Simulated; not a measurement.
`FC1OC1(F)F` + `CF` → `FC[C@@]1(F)O[C@H]1F` + H–F  (formal exchange of groups at a C–F bond)

Isolated molecules relaxed with PBE0-D4/def2-TZVP; ΔE leaves out vibrations. CCSD(T)/CBS is the MP2 limit (def2-TZVPP, def2-QZVPP) plus CCSD(T) − MP2 in def2-TZVPP, frozen cores. This one scheme is used for every species. Functionals use def2-TZVPP. One conformer a species, not always the lowest.

`FC1OC1(F)F`:

Z-matrix (Å, degrees):
```
C
O 1 1.424
C 1 1.445 2 56.8
F 1 1.334 2 115.2 3 110.4
H 1 1.086 2 116.0 3 -115.1
F 3 1.322 1 121.9 2 105.2
F 3 1.326 1 123.1 2 -104.1
```

`CF`:

Z-matrix (Å, degrees):
```
C
F 1 1.376
H 1 1.092 2 109.1
H 1 1.092 2 109.1 3 -120.0
H 1 1.092 2 109.1 3 120.0
```

`FC[C@@]1(F)O[C@H]1F`:

Z-matrix (Å, degrees):
```
C
C 1 1.496
F 1 1.372 2 109.8
H 1 1.091 2 109.5 3 120.1
H 1 1.094 2 109.2 3 -119.3
O 2 1.400 1 116.2 3 -164.7
F 2 1.346 1 112.7 3 60.6
C 2 1.450 1 124.7 3 -96.0
F 8 1.343 2 120.4 1 0.8
H 8 1.086 2 122.7 1 154.3
```

H–F:

Z-matrix (Å, degrees):
```
F
H 1 0.920
```

(1) Is it downhill or uphill in electronic energy at CCSD(T)/CBS, and by how much? (Best estimate.)

(2) What do these levels give: r2SCAN-D4, BHLYP-D4, B2PLYP, r2SCAN0, LC-ωPBE, HF/def2-TZVPP? (An estimate is asked.)

Largest T1 diagnostic among the species: 0.013.

## Answers

(1) The calculation gave: Downhill: ΔE = -44.6 kJ/mol.

(2) Computed: r2SCAN-D4 -28.0, BHLYP-D4 -30.5, B2PLYP -31.1, r2SCAN0 -29.4, LC-ωPBE -29.7, HF/def2-TZVPP -18.8 kJ/mol.

At CCSD(T), def2-SVP lies +22.7 kJ/mol from the extrapolated value and def2-TZVPP +6.0 kJ/mol. In def2-TZVPP, CCSD(T) changes the Hartree–Fock value by −19.8 kJ/mol (the triples alone add −1.5 kJ/mol) and MP2 changes it by −26.3 kJ/mol. The D4 term adds −6.4 kJ/mol with B3LYP and −3.6 kJ/mol with PBE0; it sums over pairs of atoms, weighted by their polarisabilities, and B3LYP, whose exchange is more repulsive, gets the larger term.

B3LYP here is the variant with VWN-RPA as its local correlation; programs differ in this.

Wall times of runs on species here (2 to 10 atoms): PBE0-D4/def2-TZVPP single point (4 runs), 0.15 to 8.1 s each on 2 to 4 threads; CCSD(T)/def2-SVP single point (4 runs), 0.15 to 23 s each on 2 to 4 threads; LC-wPBE/def2-TZVPP single point, 8.1 s on 4 threads; CCSD(T)/def2-QZVPP single point (2 runs), 0.75 to 16 s each on 2 threads; CCSD(T)/def2-TZVPP single point (4 runs), 0.25 s to 7.5 min each on 2 to 4 threads; PBE0-D4/def2-TZVP vibrational analysis (4 runs), 1.2 s to 6.1 min each on 2 to 4 threads. The processor was Intel Xeon at 2.5 GHz (where recorded). Some hosts were shared, so the times are rough. The program was a development build.
